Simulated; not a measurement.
Species: CH₃Si, charge 0, doublet. CH3Si (SMILES C[Si], doublet).
B3LYP-D3(BJ)/def2-TZVP minimum from the program:
```
C
H 1 1.0932
H 1 1.0932 2 109.47
H 1 1.1026 2 106.58 3 -114.91
Si 1 1.8983 2 114.66 4 -114.60
```
Charge 0, spin multiplicity 2.

Atomisation energy term by term, kcal/mol (programs: the program). Radicals and triplets start from unrestricted determinants; spin-orbit coupling is neglected. Correlated methods leave the cores frozen. Rows without X2C or -DK are non-relativistic. CBS(X,Y): correlation extrapolated as X^-3, Hartree-Fock from the larger set. A bracket is a step between two methods taken in the basis named. 'core' is core correlation in cc-pwCVTZ (1s frozen past Ne), 'X2C' scalar relativity in cc-pVTZ-DK, both at CCSD(T). For partners of very few electrons the exact lower level stands in for a higher one. The UHF reference of CH3Si (C[Si], doublet) is spin-contaminated (<S^2> up to 0.04 over the pure value in the sets run).

```tsv
term	basis	kcal/mol
Hartree-Fock	cc-pV(Q+d)Z	284.98
CCSD correlation	CBS(cc-pV(T+d)Z,cc-pV(Q+d)Z)	88.55
(T)	CBS(cc-pV(T+d)Z,cc-pV(Q+d)Z)	4.71
CCSDT(Q) - CCSD(T)	cc-pV(T+d)Z	0.09
core correlation	cc-pwCVTZ	1.24
scalar relativity	X2C, cc-pVTZ-DK	-0.32
minus zero-point energy	B3LYP-D3(BJ)/def2-TZVP, harmonic	-21.32
sum: D0		357.9
```

The step beyond CCSD(T) by other levels: CCSDT(Q) in cc-pV(D+d)Z 0.28 kcal/mol.
